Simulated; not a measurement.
Reactions of CH5AlN2, SMILES `C=[N][AlH][NH2]`.

Program: an electronic-structure code. Geometries: PBE0-D4/def2-TZVP. ΔE: electronic, gas phase. CCSD(T)/CBS is the MP2 limit (def2-TZVPP, def2-QZVPP) plus CCSD(T) − MP2 in def2-TZVPP, frozen cores. This one scheme is used for every species. For Br outer-core shells are correlated without core-valence functions, which leaves a few kJ/mol of doubt a bond. Scalar relativity is left out up to krypton. Each species was taken in one conformer, which may not be the lowest.

```csv
reaction,MP2/CBS(def2) (kcal/mol),CCSD/CBS(def2) (kcal/mol)
`C=[N][AlH][NH2]` + CH₃OH → `C[O][AlH][NH2]` + `C=N`,-15.5,-15.9
`C=[N][AlH][NH2]` + H₂ → `C=[N][AlH2]` + NH₃,17.9,15.5
`C=[N][AlH][NH2]` + `CNC` → `C[N](C)[AlH][NH2]` + `C=N`,-4.1,-3.8
`C=[N][AlH][NH2]` + `O[Si]([SiH3])([SiH3])S` → `C=[N][AlH][SH]` + `N[Si](O)([SiH3])[SiH3]`,-2.1,-3.1
`C=[N][AlH][NH2]` + HBr → `[NH2][AlH][Br]` + `C=N`,-25.1,-25.0
```

Problem. Give the CCSD(T)/CBS values in the same order. (An estimate is asked.)

Solution. Computed: -15.8, 16.0, -4.4, -2.9, -24.9 kcal/mol.

Largest T1 diagnostic: 0.015, for `C=[N][AlH2]`.

Wall times of runs on species here: PBE0-D4/def2-TZVP vibrational analysis (11 runs), 0.15 s to 2.1 min each. They ran on 2 to 4 threads of various AMD EPYC, Arm Neoverse and Intel Xeon processors (where recorded). Some shared hosts; development build.
